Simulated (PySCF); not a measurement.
Low-lying terms of At(5+) (astatine, charge +5)

Ground state [Xe] 4f14 5d10 6s2, ¹S. Calculation: PySCF 2.14, in aug-cc-pwCVTZ-PP with one added diffuse shell each of d, f type with ECP60MDF (8s7p7d5f1g, 108 functions); a scalar-relativistic core potential. Vertical excitation energies in eV without spin-orbit coupling; excited terms of each kind are numbered among those the solver found. Frozen: nothing.

```
 term  leading excitation  EOM-EE-CCSD
1 3P°              6s → p       14.952
1 1P°              6s → p       18.553
 1 1D              6s → d       33.424
 1 3D              6s → d       34.417
1 3F°              6s → f       35.692
1 1F°              6s → f       36.807
 1 3S              6s → s       36.913
 1 1S              6s → s       37.385
2 3P°              6s → p       43.207
2 1P°              6s → p       43.254
 2 3D              6s → d       50.727
 2 1D              6s → d       50.874
```

Doubly excited terms such as np² are absent. The solver can miss terms.

Cost: the PySCF run behind this needed 16 min (wall time) on one thread of Arm Neoverse V2. The host was shared with other jobs.
